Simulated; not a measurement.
C₉H₂₄Si₉, a nanocrystal cut from wurtzite SiC (hydrogen-capped). Charge 0, multiplicity 3. Geometry PBE-D4/def2-SVP, that of the neutral singlet; atoms count from 1.

```csv
atom,x (Å),y (Å),z (Å)
Si1,1.5607,3.1904,-1.1361
C2,-0.0923,3.0684,-2.0753
C3,1.7257,1.6589,-0.0249
Si4,0.2946,1.5913,1.2242
Si5,-1.0231,1.4841,-1.6100
C6,-1.3540,1.4593,0.2597
C7,0.4646,0.0671,2.3473
Si8,-0.9585,0.0114,3.6037
Si9,-2.2883,-0.1130,0.7699
C10,-2.5982,-0.0980,2.6399
Si11,1.7184,0.0759,-1.0770
C12,0.0482,-0.0326,-2.0069
C13,1.8981,-1.4584,0.0307
Si14,0.4652,-1.5050,1.2789
Si15,-0.8496,-1.6436,-1.5554
C16,-1.1856,-1.5897,0.3127
Si17,1.9052,-3.0378,-1.0240
C18,0.2527,-3.1297,-1.9675
H19,1.5990,4.4396,-0.2923
H20,2.7159,3.2452,-2.1039
H21,-0.7305,3.9477,-1.8440
H22,0.0879,3.0784,-3.1714
H23,2.6864,1.7106,0.5355
H24,0.2911,2.8459,2.0640
H25,-2.3278,1.4062,-2.3660
H26,-1.9873,2.3387,0.5129
H27,1.4348,0.1300,2.8897
H28,-0.9309,1.2515,4.4613
H29,-0.7950,-1.1849,4.5073
H30,-3.5996,-0.1982,0.0261
H31,-3.2511,0.7638,2.8950
H32,-3.1505,-1.0185,2.9260
H33,2.8512,0.1206,-2.0740
H34,0.2490,-0.0404,-3.1015
H35,2.8571,-1.3834,0.5912
H36,0.5977,-2.7221,2.1623
H37,-2.1531,-1.7375,-2.3117
H38,-1.7186,-2.5241,0.5980
H39,3.0641,-3.0026,-1.9883
H40,2.0742,-4.2440,-0.1348
H41,0.4374,-3.1545,-3.0627
H42,-0.2851,-4.0667,-1.7087
```

Single mean-field runs in def2-TZVP are fitted with def2-universal-jkfit. At PBE0-D4/def2-TZVP a singlet of charge 0 lies 6.04 eV below the triplet at the same geometry.

Q: Estimate the Mulliken populations of the heavy atoms from the PBE0/def2-TZVP orbitals of the program.

A: 
```
atom  charge (e)  spin (α − β)
 Si1        0.10          0.14
  C2       -0.37          0.06
  C3       -0.23          0.15
 Si4        0.18          0.09
 Si5        0.18         -0.05
  C6       -0.26          0.16
  C7       -0.25          0.14
 Si8        0.11          0.09
 Si9        0.18         -0.03
 C10       -0.38          0.01
Si11        0.18          0.09
 C12       -0.27          0.15
 C13       -0.25          0.14
Si14        0.19          0.06
Si15        0.18         -0.03
 C16       -0.28          0.10
Si17        0.12          0.08
 C18       -0.38          0.01
```
Mulliken values depend strongly on the basis.

Q: Where does the spin sit?

A: Summed by element: Si 0.43, C 0.92, H 0.65, of 2 unpaired in all. Largest on single atoms: C6 0.16, C12 0.15, C3 0.15.

Q: And the Mayer bond orders between heavy atoms (over 0.3)?

A: Si1–C2 0.98 (1.91 Å); Si1–C3 0.87 (1.90 Å); C2–Si5 0.93 (1.90 Å); C3–Si4 0.99 (1.90 Å); C3–Si11 0.99 (1.90 Å); Si4–C6 1.03 (1.91 Å); Si4–C7 0.94 (1.90 Å); Si5–C6 0.94 (1.90 Å); Si5–C12 0.94 (1.90 Å); C6–Si9 0.90 (1.90 Å); C7–Si8 0.93 (1.90 Å); C7–Si14 1.00 (1.90 Å); Si8–C10 0.97 (1.91 Å); Si9–C10 0.97 (1.90 Å); Si9–C16 0.95 (1.90 Å); Si11–C12 1.03 (1.91 Å); Si11–C13 0.94 (1.90 Å); C12–Si15 0.90 (1.90 Å); C13–Si14 1.00 (1.90 Å); C13–Si17 0.93 (1.90 Å); Si14–C16 1.02 (1.91 Å); Si15–C16 0.95 (1.90 Å); Si15–C18 0.98 (1.90 Å); Si17–C18 0.97 (1.91 Å).
